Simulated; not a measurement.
All-electron atom: Yb+ in [Xe] 4f14 6s1. Calculated with a radial shooting solver on a logarithmic mesh with Libxc functionals: Dirac Kohn-Sham, LDA (Slater exchange, Perdew-Wang correlation), spin-unpolarised, spherical densities, point nucleus.

Spin-orbit splittings of the eigenvalues, e(l+1/2) - e(l-1/2), with zeta = 2 splitting/(2l+1) and mean radii in bohr:

shell,occ.,splitting (eV),zeta (eV),<r> j=l-1/2,<r> j=l+1/2
2p,6,1046,697.3,0.06874,0.07624
3p,6,221.9,148.0,0.2062,0.2203
3d,10,48.53,19.41,0.1936,0.1979
4p,6,50.45,33.63,0.4957,0.5284
4d,10,9.183,3.673,0.5537,0.5653
4f,14,1.321,0.3774,0.7740,0.7971
5p,6,6.160,4.106,1.367,1.486

The run behind this took 0.2 s of wall time on one thread of Arm Neoverse V2. The host was shared with other jobs, which can slow a run.
